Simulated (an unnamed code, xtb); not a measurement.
PBE-D3(BJ) against CCSD(T) for [BClH]+, multiplicity 1. Each level is taken at its own relaxed geometries (xtb for GFN-FF, GFN1-xTB, GFN2-xTB; the unnamed code for the rest; where no basis is named, def2-TZVP; correlated levels with the program's default frozen cores; DFT functionals carry a dispersion term only where D3 is named).

The structure compared is the lowest at CCSD(T) among those that both levels reach and that pass the checks made (modes over 15 cm⁻¹, clear bonding, no singlet with degenerate open orbitals and, where defined, T1 under 0.022 for singlets or 0.03 for open shells and <S²> within 0.1 of the pure value). Its geometry at CCSD(T):

```xyz
3

B     -0.1404    -0.0044    -0.0012
Cl     1.4552     0.0469     0.0122
H     -1.3148    -0.0425    -0.0111
```
Charge +1, spin multiplicity 1.

```json
[
 {"quantity": "lost B–H; formed Cl–H (bonds: 1 B–Cl, 1 Cl–H) (Cs) above BClH (C∞v) (kcal/mol)", "GFN-FF": "-", "GFN1-xTB": "-", "GFN2-xTB": "-", "HF": "-", "LDA/6-31G*": "83.9", "PBE-D3(BJ)": "…", "B3LYP (VWN5)-D3(BJ)": "80.2", "CCSD(T)": "74.3"},
 {"quantity": "mean B–H bond (Å)", "GFN-FF": "1.208", "GFN1-xTB": "1.158", "GFN2-xTB": "1.161", "HF": "1.165", "LDA/6-31G*": "1.193", "PBE-D3(BJ)": "…", "B3LYP (VWN5)-D3(BJ)": "1.171", "CCSD(T)": "1.175"},
 {"quantity": "mean Cl–B bond (Å)", "GFN-FF": "1.711", "GFN1-xTB": "1.586", "GFN2-xTB": "1.513", "HF": "1.591", "LDA/6-31G*": "1.596", "PBE-D3(BJ)": "…", "B3LYP (VWN5)-D3(BJ)": "1.593", "CCSD(T)": "1.596"},
 {"quantity": "highest mode (cm⁻¹)", "GFN-FF": "-", "GFN1-xTB": "2716", "GFN2-xTB": "2716", "HF": "2961", "LDA/6-31G*": "2783", "PBE-D3(BJ)": "…", "B3LYP (VWN5)-D3(BJ)": "2857", "CCSD(T)": "2855"},
 {"quantity": "harmonic zero-point energy (kcal/mol)", "GFN-FF": "-", "GFN1-xTB": "7.39", "GFN2-xTB": "7.56", "HF": "8.08", "LDA/6-31G*": "7.44", "PBE-D3(BJ)": "…", "B3LYP (VWN5)-D3(BJ)": "7.74", "CCSD(T)": "7.74"}
]
```

### Question
Estimate the withheld PBE-D3(BJ) values from the levels shown.

### Answer

- lost B–H; formed Cl–H (bonds: 1 B–Cl, 1 Cl–H) (Cs) above BClH (C∞v) (kcal/mol), PBE-D3(BJ): 78.5
- mean B–H bond (Å), PBE-D3(BJ): 1.182
- mean Cl–B bond (Å), PBE-D3(BJ): 1.599
- highest mode (cm⁻¹), PBE-D3(BJ): 2787
- harmonic zero-point energy (kcal/mol), PBE-D3(BJ): 7.54

PBE-D3(BJ) − CCSD(T): lost B–H; formed Cl–H (bonds: 1 B–Cl, 1 Cl–H) (Cs) above BClH (C∞v) (kcal/mol) +4.2; mean B–H bond (Å) +0.007; mean Cl–B bond (Å) +0.002; highest mode (cm⁻¹) -68; harmonic zero-point energy (kcal/mol) -0.20.

A dash: that level gave no like point that passes the checks, or, for GFN-FF, its modes and saddle points are not compared.

Energy differences are electronic, without zero-point terms. The ab initio and DFT runs are restricted. Only some starts were tried; other isomers or loose complexes may lie lower. Modes are matched by rank, not by symmetry. 

CCSD(T) is a level with limits of its own, so these are differences from it and not errors. Differences are taken before rounding.
CCSD(T): The log notes that the restricted HF determinant, a minimum among restricted ones, is lowered by spin polarisation, as is common in HF with low-lying triplets, stretched bonds or diradicals.
GFN-FF builds its bonding topology from the geometry at which each relaxation starts.
Bonds are judged by distance (1.2 times the sum of covalent radii, 1.32 for bridging hydrogen, 1.5 where pieces are held stiffly; atoms across a flat four-ring of two O, N, S or halogen bridges, and doubly bridged s-block atoms, are not joined).
